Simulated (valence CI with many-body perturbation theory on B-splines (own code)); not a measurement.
# E1 transitions of Rf⁹⁷⁺

Calculated by configuration interaction combined with many-body perturbation theory (CI+MBPT): five valence electrons over a frozen Dirac-Fock core [He], radial functions for each j: 9 s, 9 p, 8 d, 6 f, 3 g, 1 h, with the one-electron correlation potential Σ1 (screened to all orders), the two-electron term Σ2, the three-electron term Σ3, Breit, model QED; selected single and double excitations, second order for the rest (own B-spline code, finite nucleus).

No measured spectrum was set against this ion. As an estimate, large intervals hold to a few tenths of a per cent, small ones and those within an open d or f shell to about a per cent. Among the levels kept, up to 1500 cm⁻¹ of a level comes from second order outside the variational space, and about a tenth of that is noise between levels of different J, which matters for small intervals.

Lines 151 to 200 of 263 in falling wavelength, among levels below 2037.4 Ry, chosen from the strongest by gf and those to the six lowest levels. Wavelengths and rates use the calculated energies. Electric multipoles are in the length gauge, E1 and E2 with the static RPA response of the core. Weak lines are less certain than strong ones. Lines between different terms over intervals too small for the method are left out, as are lines whose strength nearly cancels. The highest levels of a list are the least certain.

Levels are named by their leading jj configuration (3d3/2^4 stands for four electrons in 3d with j = 3/2), which in mixed levels can hold well under half, so a name can repeat and another be missing. Letters in brackets count levels of one name in rising energy.

```
λ vac (nm)                               Upper                       Lower   A (s⁻¹)  S (a.u.) with core polarisation  S without
   0.07337         (2s^2 2p1/2 2p3/2 3s) J=1/2  (2s^2 2p1/2 2p3/2^2) J=3/2  1.20e+15                         4.69e-04   4.69e-04
   0.07332     (2s^2 2p1/2 2p3/2 3s) J=3/2 [b]  (2s^2 2p1/2 2p3/2^2) J=3/2  1.64e+14                         1.28e-04   1.27e-04
   0.07327          (2s^2 2p1/2^2 4p1/2) J=1/2  (2s 2p1/2^2 2p3/2^2) J=1/2  3.62e+12                         1.41e-06   1.40e-06
   0.07292     (2s 2p1/2^2 2p3/2 3s) J=3/2 [b]  (2s 2p1/2^2 2p3/2^2) J=5/2  8.10e+13                         6.20e-05   6.20e-05
   0.07081  (2s 2p1/2^2 2p3/2 3p1/2) J=3/2 [a]  (2s^2 2p1/2 2p3/2^2) J=1/2  1.46e+11                         1.02e-07   1.02e-07
   0.07043      (2s 2p1/2^2 2p3/2 3p1/2) J=5/2  (2s^2 2p1/2 2p3/2^2) J=5/2  3.72e+11                         3.85e-07   3.85e-07
   0.07041  (2s 2p1/2^2 2p3/2 3p1/2) J=3/2 [a]  (2s^2 2p1/2 2p3/2^2) J=5/2  6.64e+10                         4.58e-08   4.57e-08
   0.07037      (2s 2p1/2^2 2p3/2 3p1/2) J=5/2  (2s^2 2p1/2 2p3/2^2) J=3/2  5.14e+10                         5.30e-08   5.30e-08
   0.07035  (2s 2p1/2^2 2p3/2 3p1/2) J=3/2 [a]  (2s^2 2p1/2 2p3/2^2) J=3/2  1.86e+12                         1.28e-06   1.28e-06
   0.07033             (2s^2 2p1/2^2 4s) J=1/2  (2s^2 2p1/2 2p3/2^2) J=3/2  1.07e+11                         3.67e-08   3.66e-08
   0.07024  (2s 2p1/2^2 2p3/2 3p1/2) J=3/2 [b]  (2s^2 2p1/2 2p3/2^2) J=1/2  5.38e+11                         3.68e-07   3.68e-07
   0.07024      (2s 2p1/2^2 2p3/2 3p1/2) J=1/2  (2s^2 2p1/2 2p3/2^2) J=1/2  1.36e+11                         4.64e-08   4.64e-08
   0.06985  (2s 2p1/2^2 2p3/2 3p1/2) J=3/2 [b]  (2s^2 2p1/2 2p3/2^2) J=5/2  8.04e+11                         5.41e-07   5.41e-07
   0.06978  (2s 2p1/2^2 2p3/2 3p1/2) J=3/2 [b]  (2s^2 2p1/2 2p3/2^2) J=3/2  6.99e+11                         4.69e-07   4.69e-07
   0.06978      (2s 2p1/2^2 2p3/2 3p1/2) J=1/2  (2s^2 2p1/2 2p3/2^2) J=3/2  4.88e+11                         1.64e-07   1.64e-07
   0.06886          (2s^2 2p1/2^2 4p3/2) J=3/2  (2s 2p1/2^2 2p3/2^2) J=5/2  1.70e+11                         1.10e-07   1.09e-07
   0.06781          (2s^2 2p1/2^2 4f5/2) J=5/2  (2s 2p1/2^2 2p3/2^2) J=5/2  1.29e+11                         1.20e-07   1.20e-07
   0.06747          (2s^2 2p1/2^2 4f7/2) J=7/2  (2s 2p1/2^2 2p3/2^2) J=5/2  1.05e+12                         1.27e-06   1.27e-06
   0.06713  (2s^2 2p1/2 2p3/2 3p3/2) J=1/2 [a]  (2s 2p1/2^2 2p3/2^2) J=1/2  5.18e+11                         1.55e-07   1.55e-07
   0.06712  (2s^2 2p1/2 2p3/2 3p3/2) J=3/2 [a]  (2s 2p1/2^2 2p3/2^2) J=1/2  1.22e+11                         7.29e-08   7.30e-08
   0.06685          (2s^2 2p1/2^2 4d3/2) J=3/2  (2s^2 2p1/2 2p3/2^2) J=1/2  2.64e+11                         1.56e-07   1.56e-07
   0.06678  (2s^2 2p1/2 2p3/2 3p3/2) J=1/2 [b]  (2s 2p1/2^2 2p3/2^2) J=1/2  4.14e+11                         1.22e-07   1.22e-07
   0.06650  (2s^2 2p1/2 2p3/2 3p3/2) J=5/2 [a]  (2s 2p1/2^2 2p3/2^2) J=5/2  3.84e+11                         3.35e-07   3.35e-07
   0.06647  (2s^2 2p1/2 2p3/2 3p3/2) J=3/2 [a]  (2s 2p1/2^2 2p3/2^2) J=5/2  2.01e+11                         1.16e-07   1.16e-07
   0.06647      (2s^2 2p1/2 2p3/2 3p3/2) J=7/2  (2s 2p1/2^2 2p3/2^2) J=5/2  6.93e+10                         8.04e-08   8.05e-08
   0.06630  (2s^2 2p1/2 2p3/2 3p3/2) J=5/2 [b]  (2s 2p1/2^2 2p3/2^2) J=5/2  1.74e+11                         1.50e-07   1.50e-07
   0.06578          (2s^2 2p1/2^2 4d5/2) J=5/2  (2s^2 2p1/2 2p3/2^2) J=5/2  1.18e+11                         9.94e-08   9.95e-08
   0.06572          (2s^2 2p1/2^2 4d5/2) J=5/2  (2s^2 2p1/2 2p3/2^2) J=3/2  8.85e+11                         7.44e-07   7.44e-07
   0.06466  (2s 2p1/2^2 2p3/2 3d3/2) J=3/2 [a]  (2s 2p1/2^2 2p3/2^2) J=1/2  4.25e+14                         2.27e-04   2.27e-04
   0.06461  (2s 2p1/2^2 2p3/2 3d3/2) J=1/2 [a]  (2s 2p1/2^2 2p3/2^2) J=1/2  2.53e+14                         6.73e-05   6.73e-05
   0.06427  (2s^2 2p1/2 2p3/2 3d3/2) J=3/2 [a]  (2s^2 2p1/2 2p3/2^2) J=1/2  2.26e+14                         1.19e-04   1.19e-04
   0.06422  (2s^2 2p1/2 2p3/2 3d3/2) J=1/2 [a]  (2s^2 2p1/2 2p3/2^2) J=1/2  4.00e+14                         1.05e-04   1.05e-04
   0.06420  (2s 2p1/2^2 2p3/2 3d3/2) J=3/2 [b]  (2s 2p1/2^2 2p3/2^2) J=3/2  6.44e+14                         3.36e-04   3.36e-04
   0.06419  (2s 2p1/2^2 2p3/2 3d3/2) J=3/2 [b]  (2s 2p1/2^2 2p3/2^2) J=1/2  1.72e+14                         9.01e-05   9.01e-05
   0.06419  (2s 2p1/2^2 2p3/2 3d3/2) J=5/2 [b]  (2s 2p1/2^2 2p3/2^2) J=3/2  1.90e+14                         1.49e-04   1.49e-04
   0.06415  (2s^2 2p1/2 2p3/2 3d3/2) J=3/2 [b]  (2s^2 2p1/2 2p3/2^2) J=1/2  4.21e+14                         2.19e-04   2.19e-04
   0.06413  (2s 2p1/2^2 2p3/2 3d3/2) J=1/2 [b]  (2s 2p1/2^2 2p3/2^2) J=3/2  6.08e+14                         1.58e-04   1.58e-04
   0.06412  (2s 2p1/2^2 2p3/2 3d3/2) J=1/2 [b]  (2s 2p1/2^2 2p3/2^2) J=1/2  4.57e+14                         1.19e-04   1.19e-04
   0.06410  (2s 2p1/2^2 2p3/2 3d3/2) J=5/2 [a]  (2s 2p1/2^2 2p3/2^2) J=5/2  5.66e+14                         4.41e-04   4.42e-04
   0.06409  (2s^2 2p1/2 2p3/2 3d3/2) J=1/2 [b]  (2s^2 2p1/2 2p3/2^2) J=1/2  2.38e+14                         6.18e-05   6.18e-05
   0.06407          (2s^2 2p1/2^2 3d3/2) J=3/2  (2s^2 2p1/2^2 2p3/2) J=3/2  1.04e+15                         5.41e-04   5.41e-04
   0.06406      (2s 2p1/2^2 2p3/2 3d3/2) J=7/2  (2s 2p1/2^2 2p3/2^2) J=5/2  2.71e+14                         2.81e-04   2.81e-04
   0.06406  (2s 2p1/2^2 2p3/2 3d3/2) J=3/2 [a]  (2s 2p1/2^2 2p3/2^2) J=5/2  9.71e+14                         5.04e-04   5.04e-04
   0.06395  (2s^2 2p1/2 2p3/2 3d3/2) J=5/2 [a]  (2s^2 2p1/2 2p3/2^2) J=5/2  6.50e+14                         5.03e-04   5.04e-04
   0.06394  (2s^2 2p1/2 2p3/2 3d3/2) J=3/2 [a]  (2s^2 2p1/2 2p3/2^2) J=5/2  1.42e+14                         7.35e-05   7.35e-05
   0.06390      (2s^2 2p1/2 2p3/2 3d3/2) J=7/2  (2s^2 2p1/2 2p3/2^2) J=5/2  2.93e+14                         3.02e-04   3.02e-04
   0.06390  (2s^2 2p1/2 2p3/2 3d3/2) J=5/2 [a]  (2s^2 2p1/2 2p3/2^2) J=3/2  7.29e+11                         5.64e-07   5.64e-07
   0.06389  (2s^2 2p1/2 2p3/2 3d3/2) J=3/2 [a]  (2s^2 2p1/2 2p3/2^2) J=3/2  7.29e+14                         3.75e-04   3.75e-04
   0.06384  (2s^2 2p1/2 2p3/2 3d3/2) J=1/2 [a]  (2s^2 2p1/2 2p3/2^2) J=3/2  7.01e+14                         1.80e-04   1.80e-04
   0.06384  (2s^2 2p1/2 2p3/2 3d3/2) J=5/2 [b]  (2s^2 2p1/2 2p3/2^2) J=5/2  5.73e+13                         4.41e-05   4.41e-05
```

Time and hardware: the run behind this took 2.9 min of wall time on one thread of Arm Neoverse V1. The host was shared with other jobs.
